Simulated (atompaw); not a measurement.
**Cd: PAW (atompaw) pseudisation with LDA (PW92), scalar-relativistic reference atom.**

Cd (Z = 48), PAW, made with atompaw 4.2.0.5 (LDA (PW92), scalar-relativistic). Core [Kr], reference 4d10 5s2 5p0. Waves: 5s (bound): rc 2.75 bohr; 5s channel at -0.05 Ry: rc 2.75 bohr; 5p (bound, empty): rc 2.60 bohr; 5p channel at 1.55 Ry: rc 2.60 bohr; 4d (bound): rc 2.75 bohr; 4d channel at 1.4 Ry: rc 1.85 bohr. Local part: bessel scheme, radius 2.35 bohr. Core correction: smooth core density matched at 1.65 bohr. Augmentation charge: besselshape compensation charge, radius 2.70 bohr; PAW radius 2.75 bohr; waves and projectors: custom rrkj gramschmidtortho.

Results:

- Cutoffs needed: 15 Ry and 21 Ry (the cutoffs (Ry, on a coarse ladder) from which the occupation-weighted sum of valence levels, in a spherical-Bessel basis at the reference potential, stays within 10 and 1 mRy of its value at 400 Ry)
- Ghost test: no extra level below or beside the all-electron valence levels (s, p, d, f tested) (spherical-Bessel basis up to 400 Ry, 20 bohr box)
- Lowest eigenvalue of the overlap operator: 0.21 (d channel)
- Overlap eigenvalues printed by atompaw (projector basis): 0.0951, 0.229, 0.474, 0.776, 5.65, 26.5
- Share of each valence orbital outside the PAW sphere: 5s 47 %, 5p 80 %, 4d 3 %

Generation and tests took about 2.8 s on one core of a shared server CPU.
